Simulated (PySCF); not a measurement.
Predicted microwave data (wB97X-D/def2-SVPD in PySCF (dipole) on a GFN2-xTB geometry, gas phase) for one isomer of C6H8O:

```
Rotational constants : A = 4021, B = 1884, C = 1495 MHz
Dipole components    : |μa| = 0.17 D, |μb| = 1.83 D, |μc| = 0.21 D
Inertial defect      : -55.90 u·Å²
κ                    : -0.69
```

Task: Which candidate fits, each taken in the one conformer that was computed?
A. `[CH:1]#[C:2]/[CH:3]=[CH:4]\[CH2:5][CH2:6][OH:7]` with C3–C4–C5–C6 100°, C4–C5–C6–O7 -71°, C5–C6–O7–H 47°
B. `[CH3:1][CH2:2][CH2:3][C:4]#[C:5][CH:6]=[O:7]` with C1–C2–C3–C4 -64°

Result: A. It is C#C/C=C\CCO, an asymmetric top, point group C1. The candidates at the same level (rigid rotor, commonest isotopes):

```
     SMILES  A (MHz)  B (MHz)  C (MHz)  μa (D)  μb (D)  μc (D)  Δ (u·Å²)  point group                        rotor
  CCCC#CC=O     5829     1170     1017    3.19    2.40    0.32    -21.69           C1  near-prolate asymmetric top
C#C/C=C\CCO     4021     1884     1495    0.17    1.83    0.21    -55.90           C1               asymmetric top
```

`CCCC#CC=O` has A 45 % too high. No structure here is proved a minimum.

Of two timed runs behind this (TDDFT wB97X-D/def2-SVPD; inputs of 15 atoms), the shorter took 27 s of wall time and the longer 51 s, on one thread of Intel Xeon Platinum 8259CL (where recorded). Some hosts were shared with other jobs, which can slow a run.
